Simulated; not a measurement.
The table gives one normalised radial function P(r) = r R(r) of Po in [Xe] 4f14 5d10 6s1.75 6p4.25 (r in bohr). All-electron calculation, scalar-relativistic Kohn-Sham, r2SCAN, spin-polarised, spherical densities, finite nucleus; open shells are filled with parallel spins first (spin-orbit coupling, left out, can overturn this in heavy ions); meta-GGA in the generalised Kohn-Sham scheme; Fermi nuclear charge, rms radius 5.5628 fm. Program: a radial shooting solver on a logarithmic mesh with Libxc functionals.

r,P
0.003227,0.0065
0.003757,0.0082
0.004409,0.0106
0.005132,0.0134
0.005975,0.0169
0.006956,0.0212
0.008162,0.0267
0.009502,0.0331
0.01106,0.0405
0.01288,0.0490
0.01499,0.0585
0.01759,0.0693
0.02048,0.0795
0.02384,0.0888
0.02776,0.0959
0.03232,0.0989
0.03792,0.0956
0.04415,0.0839
0.05139,0.0623
0.05983,0.0302
0.06965,-0.0108
0.08174,-0.0590
0.09516,-0.1017
0.1108,-0.1311
0.129,-0.1364
0.1501,-0.1096
0.1762,-0.0459
0.2051,0.0382
0.2388,0.1244
0.278,0.1851
0.3236,0.1946
0.3798,0.1355
0.4421,0.0222
0.5147,-0.1172
0.5992,-0.2410
0.6975,-0.3071
0.8186,-0.2848
0.9529,-0.1732
1.109,0.0046
1.291,0.2105
1.516,0.4133
1.764,0.5603
2.054,0.6444
2.391,0.6616
2.784,0.6197
3.267,0.5307
3.803,0.4240
4.427,0.3136
5.154,0.2130
6,0.1321
7.041,0.0715
8.197,0.0356
9.543,0.0156

Which n and l does it have? It may be an empty orbital.

Answer. n = 6, l = 1: the number of nodes gives n - l - 1 = 4, the rise at small r (about r^(l+1), flatter next to the nucleus through relativity) gives l, and the extent must fit the shell. The curve is that of 6p down; the table hardly tells the two spins apart. 6p down: eigenvalue -5.020 eV, 4 radial nodes at r = 0.0671, 0.192, 0.453, 1.11 bohr, <r> = 2.85 bohr, 90 % of the charge inside 4.33 bohr.

Time and hardware: the run behind this took 0.25 s of wall time on one thread (processor not recorded).
